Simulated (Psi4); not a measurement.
C4H14B2, singlet, geometry from GFN2-xTB; R2SCAN/STO-3G run with Psi4 1.11.

Input for Psi4:
```
memory 2 GB

molecule mol {
0 1
  B     0.922987   -0.012720   -0.000724
  B    -0.922987    0.012720    0.000724
  H     0.013216    0.959393   -0.006688
  C     1.767173   -0.014849    1.361971
  H     2.405765   -0.893964    1.430934
  H     1.148190   -0.000090    2.255862
  H     2.429751    0.847219    1.418795
  C     1.764772   -0.033825   -1.364742
  H     2.403253   -0.913823   -1.422587
  H     2.427238    0.827361   -1.434726
  H     1.144216   -0.031501   -2.257661
  H    -0.013216   -0.959393    0.006688
  C    -1.764772    0.033825    1.364742
  H    -2.427238   -0.827361    1.434726
  H    -2.403253    0.913823    1.422587
  H    -1.144216    0.031501    2.257661
  C    -1.767173    0.014849   -1.361971
  H    -2.429751   -0.847219   -1.418795
  H    -1.148190    0.000090   -2.255862
  H    -2.405765    0.893964   -1.430934
}

set basis sto-3g
set reference rks

energy('r2scan')
print_variables()
```

The log (banner, timings and long lists left out):

```
   => Loading Basis Set <=

    Name: STO-3G
    Role: ORBITAL
    Keyword: BASIS

         ---------------------------------------------------------
                                   SCF
               by Justin Turney, Rob Parrish, Andy Simmonett
                          and Daniel G. A. Smith
                              RKS Reference
         ---------------------------------------------------------

  ==> Geometry <==

    Molecular point group: ci
    Full point group: Ci

    Geometry (in Angstrom), charge = 0, multiplicity = 1:

       Center              X                  Y                   Z               Mass
    ------------   -----------------  -----------------  -----------------  -----------------
         B            0.922987000000    -0.012720000000    -0.000724000000    11.009305360000
         B           -0.922987000000     0.012720000000     0.000724000000    11.009305360000
         H            0.013216000000     0.959393000000    -0.006688000000     1.007825032230
         C            1.767173000000    -0.014849000000     1.361971000000    12.000000000000
         H            2.405765000000    -0.893964000000     1.430934000000     1.007825032230
         H            1.148190000000    -0.000090000000     2.255862000000     1.007825032230
         H            2.429751000000     0.847219000000     1.418795000000     1.007825032230
         C            1.764772000000    -0.033825000000    -1.364742000000    12.000000000000
         H            2.403253000000    -0.913823000000    -1.422587000000     1.007825032230
         H            2.427238000000     0.827361000000    -1.434726000000     1.007825032230
         H            1.144216000000    -0.031501000000    -2.257661000000     1.007825032230
         H           -0.013216000000    -0.959393000000     0.006688000000     1.007825032230
         C           -1.764772000000     0.033825000000     1.364742000000    12.000000000000
         H           -2.427238000000    -0.827361000000     1.434726000000     1.007825032230
         H           -2.403253000000     0.913823000000     1.422587000000     1.007825032230
         H           -1.144216000000     0.031501000000     2.257661000000     1.007825032230
         C           -1.767173000000     0.014849000000    -1.361971000000    12.000000000000
         H           -2.429751000000    -0.847219000000    -1.418795000000     1.007825032230
         H           -1.148190000000     0.000090000000    -2.255862000000     1.007825032230
         H           -2.405765000000     0.893964000000    -1.430934000000     1.007825032230

  Running in ci symmetry.

  Rotational constants: A =      0.12567  B =      0.07367  C =      0.04858 [cm^-1]
  Rotational constants: A =   3767.61264  B =   2208.42694  C =   1456.24412 [MHz]
  Nuclear repulsion =  222.667934652729343

  Charge       = 0
  Multiplicity = 1
  Electrons    = 48
  Nalpha       = 24
  Nbeta        = 24

  ==> Algorithm <==

  SCF Algorithm Type is DF.
  DIIS enabled.
  MOM disabled.
  Fractional occupation disabled.
  Guess Type is SAD.
  Energy threshold   = 1.00e-06
  Density threshold  = 1.00e-06
  Integral threshold = 1.00e-12

  ==> Primary Basis <==

  Basis Set: STO-3G
    Blend: STO-3G
    Number of shells: 32
    Number of basis functions: 44
    Number of Cartesian functions: 44
    Spherical Harmonics?: true
    Max angular momentum: 1

  ==> DFT Potential <==

   => LibXC <=

    Version 7.1.2
    S. Lehtola, C. Steigemann, M. J. T. Oliveira, and M. A. L. Marques,  SoftwareX 7, 1–5 (2018) (10.1016/j.softx.2017.11.002)

   => Composite Functional: R2SCAN <=

    r2SCAN Meta-GGA XC Functional  (0.1021/acs.jpclett.0c02405)
    J. W. Furness, A. D. Kaplan, J. Ning, J. P. Perdew, J. Sun  J. Phys. Chem. Lett.  11, 8208–8215, 2020

    Deriv               =              1
    GGA                 =           TRUE
    Meta                =           TRUE

    Exchange Hybrid     =          FALSE
[...]
    Weights Tolerance      =       1.00E-15

   => Loading Basis Set <=

    Name: (STO-3G AUX)
    Role: JKFIT
    Keyword: DF_BASIS_SCF

  ==> Integral Setup <==

  SCF_SUBTYPE=INCORE selected. In-core MEM_DF algorithm will be used.
  Using in-core AOs.

  ==> MemDFJK: Density-Fitted J/K Matrices <==

    J tasked:                   Yes
    K tasked:                    No
    wK tasked:                   No
    Algorithm:                 Core
    Schwarz Cutoff:           1E-12
    Mask sparsity (%):       1.0331
    Fitting Condition:        1E-10

   => Auxiliary Basis Set <=

  Basis Set: (STO-3G AUX)
    Blend: DEF2-UNIVERSAL-JKFIT
    Number of shells: 234
    Number of basis functions: 702
    Number of Cartesian functions: 814
    Spherical Harmonics?: true
    Max angular momentum: 4

  Minimum eigenvalue in the overlap matrix is 1.7955196320E-01.
  Reciprocal condition number of the overlap matrix is 7.1648239661E-02.
    Using symmetric orthogonalization.

  ==> Pre-Iterations <==

  SCF Guess: Superposition of Atomic Densities via on-the-fly atomic UHF (no occupation information).

   -------------------------
    Irrep   Nso     Nmo
   -------------------------
     Ag        22      22
     Au        22      22
   -------------------------
    Total      44      44
   -------------------------

  ==> Iterations <==

                           Total Energy        Delta E     RMS |[F,P]|

   @DF-RKS iter SAD:  -204.19892459504499   -2.04199e+02   0.00000e+00
   @DF-RKS iter   1:  -207.92021599634276   -3.72129e+00   5.02515e-03 ADIIS/DIIS
   @DF-RKS iter   2:  -207.92434228088271   -4.12628e-03   4.40369e-03 ADIIS/DIIS
   @DF-RKS iter   3:  -207.93729865361831   -1.29564e-02   3.30086e-04 ADIIS/DIIS
   @DF-RKS iter   4:  -207.93735393842377   -5.52848e-05   1.16783e-04 ADIIS/DIIS
   @DF-RKS iter   5:  -207.93736328239405   -9.34397e-06   4.08619e-06 DIIS
   @DF-RKS iter   6:  -207.93736329642823   -1.40342e-08   3.25843e-07 DIIS
  Energy and wave function converged.

  ==> Post-Iterations <==

   Electrons on quadrature grid:
      Ntotal   =   47.9996927315 ; deviation = -3.073e-04

    Orbital Energies [Eh]
    ---------------------

    Doubly Occupied:

[...]
    Virtual:

[...]
    Final Occupation by Irrep:
             Ag    Au
    DOCC [    12,   12 ]
    NA   [    12,   12 ]
    NB   [    12,   12 ]

  @DF-RKS Final Energy:  -207.93736329642823

   => Energetics <=

    Nuclear Repulsion Energy =            222.6679346527293433
    One-Electron Energy =                -719.7183986989899722
    Two-Electron Energy =                 324.2058466591466868
    DFT Exchange-Correlation Energy =     -35.0927459093142886
    Empirical Dispersion Energy =           0.0000000000000000
    VV10 Nonlocal Energy =                  0.0000000000000000
    Total Energy =                       -207.9373632964282308

Computation Completed

Properties will be evaluated at   0.000000,   0.000000,   0.000000 [a0]

Properties computed using the SCF density matrix

 Multipole Moments:

 ------------------------------------------------------------------------------------
     Multipole            Electronic (a.u.)      Nuclear  (a.u.)        Total (a.u.)
 ------------------------------------------------------------------------------------

 L = 1.  Multiply by 2.5417464519 to convert [e a0] to [Debye]
 Dipole X            :          0.0000000            0.0000000            0.0000000
 Dipole Y            :          0.0000000            0.0000000            0.0000000
 Dipole Z            :          0.0000000           -0.0000000           -0.0000000
 Magnitude           :                                                    0.0000000

 ------------------------------------------------------------------------------------

  Variable Map:
  ----------------------------------------------------------------------------
[...]
  Array Variable Map:
  ----------------------------------------------------------------------------
[...]
[...]
```
